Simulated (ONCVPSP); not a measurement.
## curium: ONCV pseudisation with PBE, fully relativistic reference atom.

- Element: Cm (Z = 96)
- Generator: ONCVPSP 4.0.1
- Type: optimised norm-conserving Vanderbilt (ONCV)
- Functional: PBE
- Relativity: fully relativistic
- Frozen core: [Xe] 4f14 5d10
- Valence charge: 18
- Reference configuration: 5f7 6s2 6p6 6d1 7s2
- Partial waves: 6s+7s: rc 1.75 bohr, ncon 3, nbas 7, qcut 6.7 1/bohr, 2 projectors; 6p: rc 2.45 bohr, ncon 4, nbas 8, qcut 6.6 1/bohr, 3 projectors, debl 1.4 Ha; 6d: rc 2.90 bohr, ncon 4, nbas 7, qcut 3.3 1/bohr, 2 projectors, debl 0.7 Ha; 5f: rc 1.60 bohr, ncon 4, nbas 9, qcut 9.4 1/bohr, 1 projector
- Local potential: polynomial inside 1.25 bohr (lpopt 5, dvloc0 0 Ha)
- Core correction: polynomial model core, fcfact 0.15

Open shells are filled in proportion to 2j + 1.

All-electron outer shells of the reference configuration (PBE, scalar-relativistic, ld1.x):

```csv
shell,level (eV),outermost node (bohr),outermost maximum (bohr)
5d,-121.04,0.40,0.73
6s,-56.05,0.72,1.23
6p,-25.95,0.82,1.49
5f,-6.80,0.40,0.91
7s,-4.53,1.60,3.23
6d,-2.01,0.98,2.25
```

Problem. Is a potential produced?

Solution. No. ONCVPSP 4.0.1 stopped with "ERROR pspot: first pseudo wave function has node, program will stop": the optimised pseudo-wave of the first projector has a node, so the radial equation cannot be inverted for a potential. It happened in the s channel.

Timing: the ONCVPSP run behind this lasted 0.43 s of wall time on one thread (processor not recorded).
